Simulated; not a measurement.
`C[Si]1(N)CO1` + CH₄ → `C[Si]1(C)CO1` + NH₃ at 400 K and 1 bar (formal exchange of groups at the Si–N bond).

Computed with an electronic-structure code on PBE0-D4/def2-TZVP structures; ΔE is electronic, products minus reactants. CBS: MP2 limit from def2 TZ/QZ plus the TZ coupled-cluster correction, frozen cores. This one scheme is used for every species. One conformer a species, not always the lowest.

```json
{"species": "`C[Si]1(N)CO1`", "CCSD(T)/CBS energy (Eh)": "-499.31155", "H − E (kJ/mol)": "281.3", "S (J/(mol·K))": "381.7"}
{"species": "CH₄", "CCSD(T)/CBS energy (Eh)": "-40.46206", "H − E (kJ/mol)": "131.3", "S (J/(mol·K))": "197.2"}
{"species": "`C[Si]1(C)CO1`", "CCSD(T)/CBS energy (Eh)": "-483.23879", "H − E (kJ/mol)": "309.1", "S (J/(mol·K))": "381.7"}
{"species": "NH₃", "CCSD(T)/CBS energy (Eh)": "-56.50880", "H − E (kJ/mol)": "104.2", "S (J/(mol·K))": "203.1"}
```

H − E and S are ideal-gas, rigid-rotor, harmonic terms from PBE0-D4/def2-TZVP, for one conformer and one mirror image of each species. 1 Eh = 2625.50 kJ/mol, R = 8.31446 J/(mol·K).

Q: By hand: ΔE, ΔH, ΔS and ΔG.

A: ΔE = (-483.23879) + (-56.50880) − (-499.31155) − (-40.46206) = 0.02602 Eh = 68.3 kJ/mol. Δ(H − E) = 309.1 + 104.2 − 281.3 − 131.3 = 0.7, so ΔH = 69.0 kJ/mol. ΔS = 381.7 + 203.1 − 381.7 − 197.2 = 5.9 J/(mol·K). ΔG = 69.0 − 400 × (5.9)/1000 = 66.6 kJ/mol.

Q: By hand: the equilibrium constant, and the temperature at which ΔG would vanish if ΔH and ΔS stayed fixed.

A: log₁₀ K = −ΔG/(RT ln 10) = -8.7. ΔG = 0 at ΔH/ΔS = 11695 K, far beyond where these terms or the molecules hold.

The number of gas molecules stays the same, so ΔS is small and ΔH decides. A doubt of 5 kJ/mol in ΔE shifts log₁₀ K by 0.7 here. Other conformers and mirror images would add mixing entropy, several J/(mol·K) or more a flexible species. These are equilibria of isolated gas molecules and say nothing of rates. Largest T1 diagnostic: 0.012 (customary marks: 0.02 for closed shells, 0.045 for open ones).

Wall-clock times of runs on species here (4 to 13 atoms): PBE0-D4/def2-TZVP relaxation (4 runs), 0.85 to 59 s each; PBE0-D4/def2-TZVP vibrational analysis (4 runs), 1.7 s to 5.2 min each. They ran on 2 to 4 threads of various AMD EPYC and Arm Neoverse processors (where recorded). Some hosts were shared, so the times are rough. The program was a development build.
